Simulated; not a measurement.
Results of a calculation; reference values are marked as such.
All-electron atom: U0.5+ in [Rn] 5f1.5 6d1 7s2 7p1 (fractional occupations, a model configuration).

Code: a radial shooting solver on a logarithmic mesh with Libxc functionals. Model: Dirac Kohn-Sham, PBE, spin-unpolarised, spherical densities, point nucleus; open shells are shared between the two j in proportion to 2j + 1.

Energy parts (hartree):
part                       energy
total                 -28082.5078
kinetic                34468.2228
electron-nucleus      -72502.1948
Hartree                10429.5232
exchange-correlation    -478.0591

Orbitals (lengths in bohr, moments of r in powers of bohr; <r^-3> diverges for s and p1/2):
| orbital | occ. | eigenvalue (hartree) | <r^-3> | <1/r> |
|---|---|---|---|---|
| 1s1/2 | 2 | -4257.342 | - | 123.1 |
| 2s1/2 | 2 | -795.4574 | - | 31.09 |
| 2p1/2 | 2 | -766.8197 | - | 30.97 |
| 2p3/2 | 4 | -626.0793 | 35330 | 22.79 |
| 3s1/2 | 2 | -201.1672 | - | 11.30 |
| 3p1/2 | 2 | -188.2018 | - | 11.19 |
| 3p3/2 | 4 | -155.7724 | 8762 | 9.030 |
| 3d3/2 | 4 | -135.3378 | 1559 | 8.933 |
| 3d5/2 | 6 | -128.7634 | 1200 | 8.497 |
| 4s1/2 | 2 | -51.63054 | - | 4.841 |
| 4p1/2 | 2 | -45.79877 | - | 4.726 |
| 4p3/2 | 4 | -37.34359 | 2310 | 3.983 |
| 4d3/2 | 4 | -28.08472 | 385.4 | 3.803 |
| 4d5/2 | 6 | -26.53079 | 288.7 | 3.650 |
| 4f5/2 | 6 | -14.36814 | 71.17 | 3.382 |
| 4f7/2 | 8 | -13.96329 | 66.61 | 3.325 |
| 5s1/2 | 2 | -11.84943 | - | 2.147 |
| 5p1/2 | 2 | -9.58846 | - | 2.034 |
| 5p3/2 | 4 | -7.58417 | 546.2 | 1.760 |
| 5d3/2 | 4 | -4.27639 | 75.56 | 1.541 |
| 5d5/2 | 6 | -3.97692 | 55.90 | 1.485 |
| 5f5/2 | 0.642857 | -0.54142 | 6.625 | 0.9909 |
| 5f7/2 | 0.857143 | -0.50562 | 6.079 | 0.9690 |
| 6s1/2 | 2 | -2.13983 | - | 0.9240 |
| 6p1/2 | 2 | -1.46378 | - | 0.8254 |
| 6p3/2 | 4 | -1.10553 | 94.78 | 0.7139 |
| 6d3/2 | 0.4 | -0.33479 | 7.582 | 0.4964 |
| 6d5/2 | 0.6 | -0.30547 | 5.404 | 0.4735 |
| 7s1/2 | 2 | -0.32954 | - | 0.3562 |
| 7p1/2 | 0.333333 | -0.19512 | - | 0.2896 |
| 7p3/2 | 0.666667 | -0.15483 | 10.67 | 0.2530 |

The highest occupied level is 7p3/2 at -4.213 eV. Summed over all electrons, <r^2> = 108.5 bohr^2, which gives a Langevin (diamagnetic) susceptibility term of -86 x 10^-6 cm^3/mol.

Timing: the calculation behind this took 0.32 s of wall time on one thread (processor not recorded).
